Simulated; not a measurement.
Reactions of `C[Se][GaH][F]`.

Isolated molecules relaxed with PBE0-D4/def2-TZVP; ΔE leaves out vibrations. CCSD(T)/CBS adds triple-zeta CCSD(T) − MP2 to the extrapolated MP2 energy (def2 sets, frozen cores). This one scheme is used for every species. Functionals use def2-TZVPP. For Ga, Ge, Se outer-core shells are correlated without core-valence functions, which leaves a few kJ/mol of doubt a bond. Scalar relativity is left out up to krypton. Each species was taken in one conformer, which may not be the lowest. Close contacts that the SMILES don't draw, and that count in the energies: S···Ga 2.77 Å in `[F][GaH][CH2]S`.

```tsv
reaction	PBE0-D4 (kJ/mol)	CCSD/CBS(def2) (kJ/mol)	CCSD(T)/CBS(def2) (kJ/mol)
`C[Se][GaH][F]` + `N[Si]S` → `CS[Si]N` + `[F][GaH][SeH]`	6	9	9
`C[Se][GaH][F]` + `[F][GeH3]` → `C[Se][GeH2][F]` + `[F][GaH2]`	42	44	45
`C[Se][GaH][F]` + `CO[SiH](Cl)OC` → `CO[Si](Cl)(OC)[Se]C` + `[F][GaH2]`	38	43	40
`C[Se][GaH][F]` + `ClBCl` → `C[Se]B(Cl)Cl` + `[F][GaH2]`	36	42	39
`C[Se][GaH][F]` + `NCCS` → `[F][GaH][CH2]S` + `C[Se]CN`	114	116	113
`C[Se][GaH][F]` + `BF` → `C[Se]BF` + `[F][GaH2]`	28	35	34
`C[Se][GaH][F]` + `[NH2][AlH][SiH2]S` → `CS[SiH2][AlH][NH2]` + `[F][GaH][SeH]`	5	9	8
`C[Se][GaH][F]` + H₂O → `[OH][GaH][F]` + `C[SeH]`	56	50	52
`C[Se][GaH][F]` + `CC(=O)C#N` → `N#[C][GaH][F]` + `C[Se]C(C)=O`	54	50	48
`C[Se][GaH][F]` + `BN` → `B[NH][GaH][F]` + `C[SeH]`	77	66	68
```

Largest T1 diagnostic: 0.015, for `N#[C][GaH][F]`.

Wall-clock times of runs on species here (3 to 17 atoms): PBE0-D4/def2-TZVPP single point (26 runs), 0.2 to 19 s each on 2 to 4 threads, plus one NVIDIA H100 GPU for 2 of the runs; PBE0-D4/def2-TZVP vibrational analysis (22 runs), 0.8 s to 3 min each on 2 to 4 threads, plus one NVIDIA H100 GPU for one of the runs. They ran on various AMD EPYC, Arm Neoverse and Intel Xeon processors (where recorded). Some hosts and some GPUs were shared with other jobs. The program was a development build.
